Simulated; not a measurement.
All-electron atom: Hs3+ in [Rn] 5f14 6d4 7s1 (the NIST ground configuration). Method: scalar-relativistic Kohn-Sham, r2SCAN, spin-polarised, spherical densities, finite nucleus; open shells are filled with parallel spins first (spin-orbit coupling, left out, can overturn this in heavy ions); meta-GGA in the generalised Kohn-Sham scheme; Fermi nuclear charge, rms radius 5.97 fm (estimated from 0.836 A^(1/3) + 0.57 fm); computed with a radial shooting solver on a logarithmic mesh with Libxc functionals. Some entries of the table are withheld. Estimate them.

orbital,occ.,eigenvalue (eV),<1/r> (bohr^-1),<r^2> (bohr^2)
1s up,1,-174333.2,170.6,0.0001598
1s down,1,-174333.2,170.6,0.0001598
2s up,1,-34927.92,40.33,0.002333
2s down,1,-34927.71,40.33,0.002333
2p up,3,-26915.35,29.85,0.002341
2p down,3,-26915.17,29.85,0.002341
3s up,1,-9301.808,14.51,0.01509
3s down,1,-9301.777,14.51,0.01509
3p up,3,-7146.560,11.66,0.01763
3p down,3,-7146.523,11.66,0.01763
3d up,5,-5730.024,10.55,0.01499
3d down,5,-5729.906,10.55,0.01499
4s up,1,-2628.453,6.351,0.06765
4s down,1,-2628.309,6.350,0.06765
4p up,3,-1928.465,5.277,0.08376
4p down,3,-1928.359,5.277,0.08376
4d up,5,-1386.393,4.731,0.09044
4d down,5,-1386.249,4.731,0.09044
4f up,7,-868.4402,4.375,0.08291
4f down,7,-868.2915,4.375,0.08290
5s up,1,-676.5773,2.971,0.2673
5s down,1,-676.1596,2.971,0.2674
5p up,3,-448.1652,2.469,0.3528
5p down,3,-447.8283,2.468,0.3530
5d up,5,-254.3068,2.101,0.4601
5d down,5,-254.0111,2.101,0.4597
6s up,1,-138.7290,1.313,1.185
6s down,1,-137.4974,1.326,1.163
6p up,3,(1),1.010,1.865
6p down,3,(2),1.033,1.789
5f up,7,-75.8868,1.628,0.7557
5f down,7,-75.2210,1.638,0.7395
6d up,4,-35.8566,0.7051,3.659
7s up,1,-35.0718,0.5495,6.044
6d down,0,-30.9587,0.7216,3.604
7s down,0,-29.4176,0.5274,6.548

Answer. 
(1) 6p up eigenvalue (eV): -80.9466
(2) 6p down eigenvalue (eV): -78.0515

Timing: the run behind this took 0.34 s of wall time on one thread (processor not recorded).
